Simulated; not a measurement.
**A relaxation, step by step**

C$_{2}$H$_{5}$BF$_{2}$, singlet, PBE0-D4/def2-TZVP. Settings:

```yaml
hamiltonian: {xc: pbe0, dispersion: d4}
relax: {f_tol: 0.005, max_steps: 200}
```

Start, a step off a saddle point along its unstable mode:

```
atom    x (Å)    y (Å)    z (Å)
  B1  -0.8101   0.6933   0.3635
  C2   1.0990  -0.3460  -0.0073
  C3   0.1311  -0.8452  -0.6584
  H4  -1.6369   0.2787  -0.1853
  F5  -0.2799   1.9608   0.0067
  F6  -0.7246   0.5152   1.7691
  H7   1.6703   0.5118  -0.3860
  H8   1.3151  -0.6440   1.0274
  H9  -0.5566  -1.6290  -0.2710
 H10  -0.2076  -0.4955  -1.6586
```

| step | energy less the last (meV) | largest force component (eV/Å) |
| --- | --- | --- |
| 1 | 1047.0 | 4.613 |
| 2 | 479.1 | 1.876 |
| 3 | 293.7 | 0.884 |
| 4 | 184.4 | 0.712 |
| 5 | 75.2 | 0.289 |
| 6 | 13.8 | 0.488 |
| 7 (rejected trial) | 69.6 | 1.251 |
| 8 | 3.5 | 0.148 |
| 9 | 1.5 | 0.058 |
| 10 | 0.6 | 0.046 |
| 11 (rejected trial) | 0.7 | 0.108 |
| 12 | 0.1 | 0.014 |
| 13 | 0.0 | 0.003 |
| 14 | 0.0 | 0.008 |
| 15 | 0.0 | 0.007 |
| 16 | 0.0 | 0.001 |

Step 3, positions (Å) and forces (eV/Å):

| atom | x | y | z | Fx | Fy | Fz |
| --- | --- | --- | --- | --- | --- | --- |
| B1 | -0.868 | 0.795 | 0.432 | -0.442 | 0.884 | 0.611 |
| C2 | 1.154 | -0.353 | 0.001 | -0.107 | -0.081 | -0.099 |
| C3 | 0.121 | -0.873 | -0.684 | 0.119 | -0.377 | -0.272 |
| H4 | -1.859 | 0.407 | -0.136 | 0.229 | -0.056 | 0.012 |
| F5 | -0.321 | 1.962 | 0.021 | -0.125 | -0.431 | 0.026 |
| F6 | -0.759 | 0.539 | 1.757 | -0.005 | -0.044 | -0.447 |
| H7 | 1.755 | 0.474 | -0.393 | -0.249 | -0.372 | 0.042 |
| H8 | 1.400 | -0.679 | 1.018 | -0.129 | 0.012 | -0.426 |
| H9 | -0.488 | -1.711 | -0.304 | 0.437 | 0.496 | -0.044 |
| H10 | -0.135 | -0.562 | -1.711 | 0.273 | -0.030 | 0.597 |

Step 4, positions (Å) and forces (eV/Å):

```json
{"atom": "B1", "x": "-0.940", "y": "0.863", "z": "0.470", "Fx": "-0.712", "Fy": "0.487", "Fz": "0.219"}
{"atom": "C2", "x": "1.187", "y": "-0.382", "z": "-0.015", "Fx": "-0.223", "Fy": "-0.187", "Fz": "-0.215"}
{"atom": "C3", "x": "0.159", "y": "-0.907", "z": "-0.702", "Fx": "0.238", "Fy": "-0.100", "Fz": "-0.016"}
{"atom": "H4", "x": "-1.915", "y": "0.443", "z": "-0.121", "Fx": "0.444", "Fy": "0.031", "Fz": "0.137"}
{"atom": "F5", "x": "-0.363", "y": "1.990", "z": "0.039", "Fx": "-0.017", "Fy": "-0.219", "Fz": "0.020"}
{"atom": "F6", "x": "-0.800", "y": "0.572", "z": "1.768", "Fx": "0.042", "Fy": "-0.026", "Fz": "-0.214"}
{"atom": "H7", "x": "1.793", "y": "0.436", "z": "-0.416", "Fx": "-0.227", "Fy": "-0.312", "Fz": "0.064"}
{"atom": "H8", "x": "1.438", "y": "-0.718", "z": "0.996", "Fx": "-0.117", "Fy": "0.041", "Fz": "-0.366"}
{"atom": "H9", "x": "-0.457", "y": "-1.726", "z": "-0.304", "Fx": "0.361", "Fy": "0.380", "Fz": "-0.104"}
{"atom": "H10", "x": "-0.102", "y": "-0.572", "z": "-1.716", "Fx": "0.213", "Fy": "-0.095", "Fz": "0.475"}
```

Step 13, positions (Å) and forces (eV/Å):

| atom | x | y | z | Fx | Fy | Fz |
| --- | --- | --- | --- | --- | --- | --- |
| B1 | -1.228 | 1.171 | 0.651 | -0.001 | 0.001 | 0.000 |
| C2 | 1.295 | -0.520 | -0.102 | -0.001 | 0.001 | -0.001 |
| C3 | 0.328 | -1.088 | -0.808 | -0.002 | -0.003 | -0.001 |
| H4 | -2.076 | 0.645 | 0.002 | -0.001 | 0.000 | 0.000 |
| F5 | -0.565 | 2.209 | 0.185 | 0.001 | 0.001 | 0.001 |
| F6 | -0.998 | 0.800 | 1.893 | 0.000 | 0.000 | 0.001 |
| H7 | 1.888 | 0.294 | -0.504 | -0.001 | 0.003 | 0.001 |
| H8 | 1.529 | -0.844 | 0.906 | 0.002 | -0.002 | 0.000 |
| H9 | -0.265 | -1.904 | -0.407 | -0.001 | 0.000 | 0.001 |
| H10 | 0.093 | -0.763 | -1.816 | 0.003 | -0.002 | -0.001 |

Last step (16):

B1  (-1.228, 1.176, 0.654)
C2  (1.292, -0.520, -0.103)
C3  (0.330, -1.094, -0.811)
H4  (-2.077, 0.651, 0.005)
F5  (-0.564, 2.213, 0.188)
F6  (-0.998, 0.804, 1.896)
H7  (1.881, 0.298, -0.502)
H8  (1.525, -0.843, 0.906)
H9  (-0.258, -1.913, -0.413)
H10  (0.097, -0.771, -1.820)
(Å)

Hardware: 4 CPU threads of an Intel Xeon, shared host. Wall time about 45 s.
